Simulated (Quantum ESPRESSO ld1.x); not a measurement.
Fr, configuration [Rn] 7s1.

All-electron calculation, scalar-relativistic Kohn-Sham, LDA (Slater exchange, VWN5 correlation), spin-unpolarised, spherical densities, point nucleus. Program: ld1.x of Quantum ESPRESSO 7.5.

Energy parts (eV):
part                      energy
total                  -659770.8
kinetic                 760042.6
electron-nucleus      -1658163.5
Hartree                 249656.0
exchange-correlation    -11305.9

Orbitals (lengths in bohr, moments of r in powers of bohr; <r^-3> diverges for s and p1/2):
[
 {"orbital": "1s", "occ.": "2", "eigenvalue (eV)": "-101343", "<1/r>": "111.5", "<r>": "0.01480", "<r^-3>": "-"},
 {"orbital": "2s", "occ.": "2", "eigenvalue (eV)": "-18540.7", "<1/r>": "26.23", "<r>": "0.06221", "<r^-3>": "-"},
 {"orbital": "2p", "occ.": "6", "eigenvalue (eV)": "-15671.7", "<1/r>": "22.50", "<r>": "0.05720", "<r^-3>": "37590"},
 {"orbital": "3s", "occ.": "2", "eigenvalue (eV)": "-4573.08", "<1/r>": "9.701", "<r>": "0.1605", "<r^-3>": "-"},
 {"orbital": "3p", "occ.": "6", "eigenvalue (eV)": "-3764.99", "<1/r>": "8.635", "<r>": "0.1636", "<r^-3>": "8918"},
 {"orbital": "3d", "occ.": "10", "eigenvalue (eV)": "-3003.90", "<1/r>": "8.063", "<r>": "0.1484", "<r^-3>": "1039"},
 {"orbital": "4s", "occ.": "2", "eigenvalue (eV)": "-1105.55", "<1/r>": "4.211", "<r>": "0.3503", "<r^-3>": "-"},
 {"orbital": "4p", "occ.": "6", "eigenvalue (eV)": "-841.125", "<1/r>": "3.746", "<r>": "0.3754", "<r^-3>": "2272"},
 {"orbital": "4d", "occ.": "10", "eigenvalue (eV)": "-555.155", "<1/r>": "3.380", "<r>": "0.3916", "<r^-3>": "237.8"},
 {"orbital": "4f", "occ.": "14", "eigenvalue (eV)": "-244.497", "<1/r>": "3.019", "<r>": "0.3972", "<r^-3>": "51.12"},
 {"orbital": "5s", "occ.": "2", "eigenvalue (eV)": "-221.933", "<1/r>": "1.846", "<r>": "0.7491", "<r^-3>": "-"},
 {"orbital": "5p", "occ.": "6", "eigenvalue (eV)": "-143.573", "<1/r>": "1.591", "<r>": "0.8474", "<r^-3>": "489.1"},
 {"orbital": "5d", "occ.": "10", "eigenvalue (eV)": "-57.7085", "<1/r>": "1.272", "<r>": "1.035", "<r^-3>": "38.48"},
 {"orbital": "6s", "occ.": "2", "eigenvalue (eV)": "-28.7030", "<1/r>": "0.7405", "<r>": "1.758", "<r^-3>": "-"},
 {"orbital": "6p", "occ.": "6", "eigenvalue (eV)": "-12.3422", "<1/r>": "0.5673", "<r>": "2.260", "<r^-3>": "61.37"},
 {"orbital": "6d", "occ.": "0", "eigenvalue (eV)": "-0.3108", "<1/r>": "0.2050", "<r>": "6.591", "<r^-3>": "0.6379"},
 {"orbital": "7s", "occ.": "1", "eigenvalue (eV)": "-2.3323", "<1/r>": "0.2310", "<r>": "5.386", "<r^-3>": "-"},
 {"orbital": "7p", "occ.": "0", "eigenvalue (eV)": "-0.6505", "<1/r>": "0.1499", "<r>": "8.202", "<r^-3>": "3.130"}
]

The highest occupied level is 7s at -2.332 eV. The density falls to 0.001 e/bohr^3 at r = 4.91 bohr. Summed over all electrons, <r^2> = 99.28 bohr^2, which gives a Langevin (diamagnetic) susceptibility term of -78.6 x 10^-6 cm^3/mol.

Cost: the calculation behind this took 0.73 s (wall time) on one thread (processor not recorded).
